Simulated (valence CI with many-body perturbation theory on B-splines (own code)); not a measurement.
# Ra LXXXI: what each term of the Hamiltonian does

Calculated by valence CI with perturbative core correlation (CI+MBPT): six valence electrons over a frozen Dirac-Fock core [He], radial functions for each j: 9 s, 9 p, 8 d, 6 f, 3 g, 1 h, with the one-electron correlation potential Σ1, the two-electron term Σ2, the three-electron term Σ3, Breit, model QED; selected CI, second order for the rest, scaled by the run's own slope (own B-spline code, finite nucleus).

The last digits are not significant, and no measured levels were compared; by estimate large intervals hold to a few tenths of a per cent, small ones and those within an open d or f shell to about a per cent. Among the levels kept, up to 1900 cm⁻¹ of a level comes from second order outside the variational space, and about a tenth of that is noise between levels of different J, which matters for small intervals.

Each rung adds one term. CI alone is the Dirac-Coulomb CI over the frozen core; QED comes last and gives the full result, which names the levels. Energies are above (2s^2 2p1/2^2 2p3/2^2) J=2 on the same rung, in eV.

Levels are named by their leading jj configuration (3d3/2^4 stands for four electrons in 3d with j = 3/2), which in mixed levels can hold well under half, so a name can repeat and another be missing. Letters in brackets count levels of one name in rising energy.

| Level | CI alone | + Σ1 | + Σ2 | + Σ3 | + Breit | Full |
| --- | --- | --- | --- | --- | --- | --- |
| (2s^2 2p1/2^2 2p3/2^2) J=0 | 64 | 64 | 65 | 65 | 80 | 80 |
| (2s^2 2p1/2 2p3/2^3) J=1 | 3202 | 3203 | 3203 | 3203 | 3171 | 3173 |
| (2s^2 2p1/2 2p3/2^3) J=2 | 3234 | 3234 | 3234 | 3234 | 3189 | 3191 |
| (2s 2p1/2^2 2p3/2^3) J=2 | 3753 | 3753 | 3753 | 3752 | 3744 | 3713 |
| (2s 2p1/2^2 2p3/2^3) J=1 | 3857 | 3857 | 3856 | 3856 | 3852 | 3821 |
| (2s^2 2p3/2^4) J=0 | 6468 | 6469 | 6469 | 6469 | 6403 | 6407 |
| (2s 2p1/2 2p3/2^4) J=0 | 6972 | 6972 | 6972 | 6972 | 6933 | 6904 |
| (2s 2p1/2 2p3/2^4) J=1 | 7024 | 7024 | 7024 | 7023 | 6975 | 6946 |
| (2p1/2^2 2p3/2^4) J=0 | 7652 | 7652 | 7651 | 7651 | 7642 | 7580 |
| (2s^2 2p1/2^2 2p3/2 3s) J=2 | 12219 | 12219 | 12220 | 12219 | 12203 | 12208 |
| (2s^2 2p1/2^2 2p3/2 3s) J=1 | 12230 | 12230 | 12230 | 12230 | 12215 | 12219 |
| (2s^2 2p1/2^2 2p3/2 3p1/2) J=1 | 12380 | 12380 | 12380 | 12380 | 12376 | 12371 |
| (2s^2 2p1/2^2 2p3/2 3p1/2) J=2 | 12384 | 12384 | 12384 | 12384 | 12376 | 12372 |
| (2s^2 2p1/2^2 2p3/2 3p3/2) J=3 | 13307 | 13307 | 13308 | 13307 | 13287 | 13283 |
| (2s^2 2p1/2^2 2p3/2 3p3/2) J=1 | 13307 | 13307 | 13307 | 13307 | 13289 | 13285 |
| (2s^2 2p1/2^2 2p3/2 3p3/2) J=2 | 13343 | 13343 | 13343 | 13343 | 13325 | 13321 |
| (2s^2 2p1/2^2 2p3/2 3p3/2) J=0 | 13371 | 13371 | 13372 | 13371 | 13359 | 13355 |
| (2s^2 2p1/2^2 2p3/2 3d3/2) J=2 | 13456 | 13456 | 13457 | 13456 | 13439 | 13433 |
| (2s^2 2p1/2^2 2p3/2 3d3/2) J=3 | 13469 | 13470 | 13470 | 13470 | 13448 | 13443 |
| (2s^2 2p1/2^2 2p3/2 3d3/2) J=1 | 13471 | 13471 | 13471 | 13471 | 13454 | 13448 |
| (2s^2 2p1/2^2 2p3/2 3d3/2) J=0 | 13470 | 13471 | 13471 | 13471 | 13461 | 13455 |
| (2s^2 2p1/2^2 2p3/2 3d5/2) J=4 | 13679 | 13679 | 13680 | 13679 | 13654 | 13649 |
| (2s^2 2p1/2^2 2p3/2 3d5/2) J=2 | 13692 | 13692 | 13692 | 13692 | 13669 | 13664 |
| (2s^2 2p1/2^2 2p3/2 3d5/2) J=3 | 13713 | 13713 | 13713 | 13713 | 13687 | 13682 |
| (2s^2 2p1/2^2 2p3/2 3d5/2) J=1 | 13725 | 13725 | 13726 | 13725 | 13705 | 13699 |
| (2s^2 2p1/2 2p3/2^2 3s) J=2 [a] | 15415 | 15415 | 15416 | 15415 | 15360 | 15367 |
| (2s^2 2p1/2 2p3/2^2 3s) J=1 [a] | 15430 | 15431 | 15431 | 15431 | 15375 | 15382 |
| (2s^2 2p1/2 2p3/2^2 3s) J=3 | 15457 | 15457 | 15458 | 15457 | 15383 | 15390 |
| (2s^2 2p1/2 2p3/2^2 3s) J=2 [b] | 15466 | 15467 | 15467 | 15467 | 15395 | 15402 |
| (2s^2 2p1/2 2p3/2^2 3s) J=0 | 15505 | 15506 | 15506 | 15506 | 15457 | 15464 |
| (2s^2 2p1/2 2p3/2^2 3s) J=1 [b] | 15511 | 15512 | 15512 | 15512 | 15460 | 15467 |

Q: How does the ionisation energy move along the ladder, and which term matters most?

A: CI alone 23784, + Σ1 23785, + Σ2 23785, + Σ3 23785, + Breit 23758, + QED 23753 eV. The largest step is Breit, -26 eV. NIST lists 23750 ± 150 eV (theoretical).

Run time: the run behind this took 4.8 min of wall time on one thread of Intel Xeon at 2.3 GHz. The host was shared with other jobs, which can slow a run.
